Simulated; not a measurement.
Consider the ligand exchange at a B–S bond: `OB(O)S` + `O=C/C=C\O` → `O[B-]1(O)OC=CC=[O+]1` + H₂S.

Gas-phase electronic energies from the program, PBE0-D4/def2-TZVP geometries. CCSD(T)/CBS is the MP2 limit (def2-TZVPP, def2-QZVPP) plus CCSD(T) − MP2 in def2-TZVPP, frozen cores. This one scheme is used for every species. DFT in def2-TZVPP. B3LYP here is the variant with VWN-RPA as its local correlation; programs differ in this. Each species was taken in one conformer, which may not be the lowest.

| level | ΔE (kJ/mol) | difference from CCSD(T)/CBS |
| --- | --- | --- |
| PBE-D4 | -19.6 | 14.4 |
| r2SCAN-D4 | -32.7 | 1.3 |
| B3LYP-D4 | -31.3 | 2.7 |
| ωB97X-V | -36.8 | -2.8 |
| ωB97M-V | -38.2 | -4.2 |
| B2PLYP | -29.3 | 4.7 |
| PBE | -14.3 | 19.7 |
| r2SCAN | -30.9 | 3.1 |
| PBE0 | -24.8 | 9.2 |
| MP2/def2-TZVPP | -33.9 | 0.1 |
| SCS-MP2/def2-TZVPP | -34.2 | -0.2 |
| CCSD/def2-TZVPP | -40.2 | -6.2 |
| HF/def2-QZVPP | -42.3 | -8.3 |
| HF/CBS(def2) | -42.3 | -8.3 |
| MP2/CBS(def2) | -29.3 | 4.7 |
| CCSD/CBS(def2) | -35.6 | -1.6 |
| CCSD(T)/CBS | -34.0 | 0 |

Largest T1 diagnostic among the species: 0.018.

In def2-TZVPP, CCSD(T) changes the Hartree–Fock value by +4.1 kJ/mol (the triples alone add +1.7 kJ/mol) and MP2 changes it by +8.8 kJ/mol. The D4 term adds −7.9 kJ/mol with B3LYP and −4.7 kJ/mol with PBE0; it sums over pairs of atoms, weighted by their polarisabilities, and B3LYP, whose exchange is more repulsive, gets the larger term.

CCSD(T)/CBS has its own doubt, a few kJ/mol and more with outer-core shells, so smaller differences from it don't rank the levels.

Wall times of runs on species here (3 to 13 atoms): PBE-D4/def2-TZVPP single point (4 runs), 0.2 to 3.4 s each on 2 threads, plus one NVIDIA H100 GPU for one of the runs; B97M-V/def2-TZVPP single point (3 runs), 0.55 to 8.5 s each on 2 threads; CCSD(T)/def2-QZVPP single point, 8 s on 2 threads; PBE0-D4/def2-TZVP vibrational analysis (3 runs), 2.9 to 88 s each on 2 threads. The processor was AMD EPYC 7R13 (where recorded). Some hosts and some GPUs were shared with other jobs. The program was a development build.
